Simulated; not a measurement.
Bond length: PBE against PBE0 for 16 species with O–H bonds (Å; each level at its own relaxed geometries; where no basis is named, def2-TZVP; DFT functionals carry a dispersion term only where D3 is named).

```tsv
species	quantity	PBE
H4O3Si3, bonds 1 H–O, 3 H–Si, 5 O–Si, 1 Si–Si (C1), singlet	mean O–H bond	0.970
FH5O2Si2 (SMILES O[Si](O)(F)[SiH3]), singlet	mean O–H bond	0.971
Ga(CH3)(OH)2, singlet	mean O–H bond	0.972
H8O3Si3 (SMILES O[Si](O)([SiH3])O[SiH3]), singlet	mean O–H bond	0.971
ClH5O2Si2 (SMILES O[SiH2]O[SiH2]Cl), singlet	mean O–H bond	0.970
Ga2H4O2 (SMILES [OH][GaH][O][GaH2]), singlet	mean O–H bond	0.973
F2H4OSi2 (SMILES O[Si@@H](F)[SiH2]F), singlet	mean O–H bond	0.971
SiH(OH)3, singlet	mean O–H bond	0.970
Cl2H4O2Si2 (SMILES O[Si@H](Cl)O[SiH2]Cl), singlet	mean O–H bond	0.971
AlCl2(OH), singlet	mean O–H bond	0.968
H6O3Si2 (SMILES O[SiH2]O[SiH2]O), singlet	mean O–H bond	0.970
GeH2(OH)2, singlet	mean O–H bond	0.972
Ge2H6O2 (SMILES [OH][GeH2][GeH2][OH]), singlet	mean O–H bond	0.975
GeO(OH)2, singlet	mean O–H bond	0.976
GaCl2(OH), singlet	mean O–H bond	0.974
GeH(OH)3, singlet	mean O–H bond	0.973
```

Predict the sign and size of the difference between PBE and PBE0 for these rows.

Over these rows PBE lies above PBE0 in 16 and below it in 0. Mean signed difference +0.012 Å (median +0.012), mean absolute 0.012 Å. Range: +0.011 (ClH5O2Si2 (SMILES O[SiH2]O[SiH2]Cl), singlet) to +0.013 (Ga2H4O2 (SMILES [OH][GaH][O][GaH2]), singlet); nearest: ClH5O2Si2 (SMILES O[SiH2]O[SiH2]Cl), singlet; H6O3Si2 (SMILES O[SiH2]O[SiH2]O), singlet.

| species | quantity | PBE | PBE0 | PBE − PBE0 |
|---|---|---|---|---|
| H4O3Si3, bonds 1 H–O, 3 H–Si, 5 O–Si, 1 Si–Si (C1), singlet | mean O–H bond | 0.970 | 0.958 | +0.012 |
| FH5O2Si2 (SMILES O[Si](O)(F)[SiH3]), singlet | mean O–H bond | 0.971 | 0.959 | +0.012 |
| Ga(CH3)(OH)2, singlet | mean O–H bond | 0.972 | 0.959 | +0.012 |
| H8O3Si3 (SMILES O[Si](O)([SiH3])O[SiH3]), singlet | mean O–H bond | 0.971 | 0.959 | +0.012 |
| ClH5O2Si2 (SMILES O[SiH2]O[SiH2]Cl), singlet | mean O–H bond | 0.970 | 0.959 | +0.011 |
| Ga2H4O2 (SMILES [OH][GaH][O][GaH2]), singlet | mean O–H bond | 0.973 | 0.961 | +0.013 |
| F2H4OSi2 (SMILES O[Si@@H](F)[SiH2]F), singlet | mean O–H bond | 0.971 | 0.959 | +0.012 |
| SiH(OH)3, singlet | mean O–H bond | 0.970 | 0.958 | +0.012 |
| Cl2H4O2Si2 (SMILES O[Si@H](Cl)O[SiH2]Cl), singlet | mean O–H bond | 0.971 | 0.959 | +0.012 |
| AlCl2(OH), singlet | mean O–H bond | 0.968 | 0.956 | +0.012 |
| H6O3Si2 (SMILES O[SiH2]O[SiH2]O), singlet | mean O–H bond | 0.970 | 0.959 | +0.011 |
| GeH2(OH)2, singlet | mean O–H bond | 0.972 | 0.960 | +0.012 |
| Ge2H6O2 (SMILES [OH][GeH2][GeH2][OH]), singlet | mean O–H bond | 0.975 | 0.962 | +0.013 |
| GeO(OH)2, singlet | mean O–H bond | 0.976 | 0.963 | +0.012 |
| GaCl2(OH), singlet | mean O–H bond | 0.974 | 0.961 | +0.013 |
| GeH(OH)3, singlet | mean O–H bond | 0.973 | 0.961 | +0.012 |

PBE0 is itself an approximate functional, so these are differences between two approximations. How the rows were picked: each rests on the lowest structure that PBE0 found for a species, here main-group singlets alone whose bonds of this kind lie within 0.06 Å of each other, and only if it has the bonds drawn (isomer and cluster sets apart). 71 such values of this class stand on points that pass the checks (modes over 15 cm⁻¹, clear bonding, no singlet with degenerate open orbitals and, where defined, T1 under 0.022 for singlets or 0.03 for open shells and <S²> within 0.1 of the pure value); species with a large T1 in CCSD(T) are not taken. For 65 of them PBE reaches like points (same bonds, angles within 12°, torsions within 30°, angle sums at three-coordinate atoms within 8°) that pass too; the other 6 are left out, so the spread may be understated. These 16, one a species, are a random draw from those not tabulated elsewhere. Differences are taken before rounding.
